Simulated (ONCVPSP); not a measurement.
## LDA (Perdew-Zunger) ONCV dataset for iodine, fully relativistic all-electron reference.

ONCVPSP 4.0.1 input, shortened (lines: element, Z, core and valence counts, functional; n l f; lmax; l rc ep ncon nbas qcut; lloc lpopt rc5 dvloc0; l nproj debl; icmod fcfact rcfact), LDA (Perdew-Zunger), fully relativistic:

```
  I 53.00    8    3        3      upf
    1    0    2.00
    2    0    2.00
    2    1    6.00
    3    0    2.00
    3    1    6.00
    3    2   10.00
    4    0    2.00
    4    1    6.00
    4    2   10.00
    5    0    2.00
    5    1    5.00
    2
    0    1.50    0.00    4    8    5.30
    1    1.70    0.00    4    8    5.90
    2    1.20    0.00    3    8   11.10
    4    5    1.15    0.00
    0    2    2.90
    1    3    3.50
    2    2    1.60
    3    3.00    1.45
```

Open shells are filled in proportion to 2j + 1.

(1) Is a potential produced?

Answers

(1) No. ONCVPSP 4.0.1 stopped with "ERROR pspot: first pseudo wave function has node, program will stop": the optimised pseudo-wave of the first projector has a node, so the radial equation cannot be inverted for a potential. It happened in the s channel.

Run time: the ONCVPSP run behind this lasted 0.3 s of wall time on one thread (processor not recorded).
